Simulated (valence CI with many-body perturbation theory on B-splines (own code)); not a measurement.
**From CI to CI+MBPT in Md95+**

Calculated by relativistic CI+MBPT: four valence electrons over a frozen Dirac-Fock core [He], radial functions for each j: 11 s, 11 p, 9 d, 7 f, 5 g, 2 h, 1 i, with the one-electron correlation potential Σ1, the two-electron term Σ2, the three-electron term Σ3, Breit, model QED; selected CI, second order for the rest (own B-spline code, finite nucleus).

The last digits are not significant, and no measured levels were compared; by estimate large intervals hold to a few tenths of a per cent, small ones and those within an open d or f shell to about a per cent. Among the levels kept, up to 330 cm⁻¹ of a level comes from second order outside the variational space, and about a tenth of that is noise between levels of different J, which matters for small intervals.

Each rung adds one term. CI alone is the Dirac-Coulomb CI over the frozen core; QED comes last and gives the full result, which names the levels. Energies are above (2s^2 2p1/2^2) J=0 on the same rung, in eV.

Levels are named by their leading jj configuration (3d3/2^4 stands for four electrons in 3d with j = 3/2), which in mixed levels can hold well under half, so a name can repeat and another be missing. Letters in brackets count levels of one name in rising energy.

| Level | CI alone |
| --- | --- |
| (2s^2 2p1/2 2p3/2) J=1 | 6486 |
| (2s^2 2p1/2 2p3/2) J=2 | 6522 |
| (2s 2p1/2^2 2p3/2) J=2 | 7013 |
| (2s 2p1/2^2 2p3/2) J=1 | 7141 |
| (2s^2 2p3/2^2) J=2 | 13062 |
| (2s^2 2p3/2^2) J=0 | 13139 |
| (2s 2p1/2 2p3/2^2) J=2 [a] | 13459 |
| (2s 2p1/2 2p3/2^2) J=3 | 13540 |
| (2s 2p1/2 2p3/2^2) J=0 | 13604 |
| (2s 2p1/2 2p3/2^2) J=1 [a] | 13655 |
| (2s 2p1/2 2p3/2^2) J=2 [b] | 13676 |
| (2s 2p1/2 2p3/2^2) J=1 [b] | 13664 |
| (2p1/2^2 2p3/2^2) J=2 | 14208 |
| (2p1/2^2 2p3/2^2) J=0 | 14287 |
| (2s 2p3/2^3) J=2 | 20125 |
| (2s 2p3/2^3) J=1 | 20252 |

(1) What do these energies become with core correlation, Breit and QED?

(2) How does the ionisation energy move along the ladder, and which term matters most?

Results:

(1) (2s^2 2p1/2 2p3/2) J=1 6401 (-84.8); (2s^2 2p1/2 2p3/2) J=2 6415 (-106.5); (2s 2p1/2^2 2p3/2) J=2 6917 (-95.6); (2s 2p1/2^2 2p3/2) J=1 7056 (-84.8); (2s^2 2p3/2^2) J=2 12892 (-170.3); (2s^2 2p3/2^2) J=0 12993 (-145.9); (2s 2p1/2 2p3/2^2) J=2 [a] 13289 (-170.8); (2s 2p1/2 2p3/2^2) J=3 13332 (-207.8); (2s 2p1/2 2p3/2^2) J=0 13454 (-149.6); (2s 2p1/2 2p3/2^2) J=1 [a] 13488 (-167.5); (2s 2p1/2 2p3/2^2) J=2 [b] 13489 (-186.9); (2s 2p1/2 2p3/2^2) J=1 [b] 13497 (-167.2); (2p1/2^2 2p3/2^2) J=2 14035 (-173.2); (2p1/2^2 2p3/2^2) J=0 14138 (-148.5); (2s 2p3/2^3) J=2 19877 (-247.2); (2s 2p3/2^3) J=1 20016 (-236.6).

(2) CI alone 39596, + Σ1 39597, + Σ2 39597, + Σ3 39596, + Breit 39465, + QED 39455 eV. The largest step is Breit, -131 eV. NIST lists 39500 ± 400 eV (theoretical).

Timing: the calculation behind this took 4.1 min of wall time on one thread of Intel Xeon Platinum 8259CL (Skylake/Cascade Lake). The host was shared with other jobs, which can slow a run.
